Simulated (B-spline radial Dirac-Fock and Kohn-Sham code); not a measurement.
**Electron momentum distribution of Fr¹⁹⁺: Compton profiles**

System: francium as Fr¹⁹⁺, [Xe] 4f14.

The run's input, task.json:

```json
{"items": [{
  "Z": 87,
  "q": 19,
  "cfg": [[1, 0, 2], [2, 0, 2], [2, 1, 6], [3, 0, 2], [3, 1, 6], [3, 2, 10], [4, 0, 2], [4, 1, 6], [4, 2, 10], [4, 3, 14], [5, 0, 2], [5, 1, 6]],
  "A": 223,
  "rrms": 5.6951,
  "do": ["scatter"],
  "s": [0.0, 0.07, 0.09, 0.12, 0.14, 0.18, 0.22, 0.28, 0.35, 0.43, 0.54, 0.67, 0.84, 1.04, 1.3, 1.62, 2.02, 2.52, 3.14, 3.91, 4.87, 6.07, 7.56],
  "pz": [0, 0.1, 0.14, 0.2, 0.28, 0.4, 0.56, 0.79, 1.1, 1.6, 2.2, 3.1, 4.4, 6.2, 8.8, 12.0, 18.0, 25.0, 35.0, 49.0, 70.0],
  "hv_scatter": [1000, 5000, 10000, 20000, 100000, 200000, 500000, 1000000]
}]}
```

Run with: `python xray_run.py task.json out`

Model: the impulse approximation on Dirac-Fock orbitals of the configuration average with a finite nucleus. Program: a B-spline atomic structure program. pz is in atomic units of momentum; subshell profiles are per electron, for a selection of subshells; open shells are spread over both j values by their weights.

```
  pz  J total   J 3p1/2   J 5s1/2   J 5p3/2
   0    4.439    0.0370     0.246     0.172
0.28    4.424    0.0370     0.240     0.172
 0.4    4.408    0.0370     0.233     0.172
0.56    4.378    0.0370     0.222     0.171
0.79    4.316    0.0370     0.200     0.170
 1.1    4.198    0.0370     0.165     0.163
 1.6    3.930    0.0369     0.107     0.142
 2.2    3.539    0.0369    0.0565     0.102
 3.1    3.010    0.0367    0.0300    0.0438
 4.4    2.525    0.0359    0.0273    0.0158
 6.2    1.950    0.0336    0.0115    0.0133
 8.8    1.213    0.0274   0.00355   0.00356
  12   0.7302    0.0177   0.00270   0.00149
  18   0.3460   0.00500  0.000404  0.000693
  25   0.1696   0.00151  0.000306  0.000123
  35  0.07467   0.00132  9.33e-05  9.46e-05
  49  0.03016  0.000772  1.26e-05  4.48e-05
  70  0.01109  0.000230  9.70e-06  9.38e-06
```

J(0) = 4.439. The 5p3/2 subshell gives the largest part, 16 %.

Mean momentum ⟨p⟩ by subshell (a.u.): 1s1/2 100, 2s1/2 35.7, 2p1/2 46.6, 2p3/2 38.7, 3s1/2 17.9, 3p1/2 21.3, 3p3/2 18.9, 3d3/2 22.7, 3d5/2 22.0, 4s1/2 9.48, 4p1/2 10.7, 4p3/2 9.70, 4d3/2 10.9, 4d5/2 10.5, 4f5/2 11.4, 4f7/2 11.3, 5s1/2 4.93, 5p1/2 5.35, 5p3/2 4.97.

Values without a named source are computed, but for edge energies of neutral atoms, which are taken from tables.
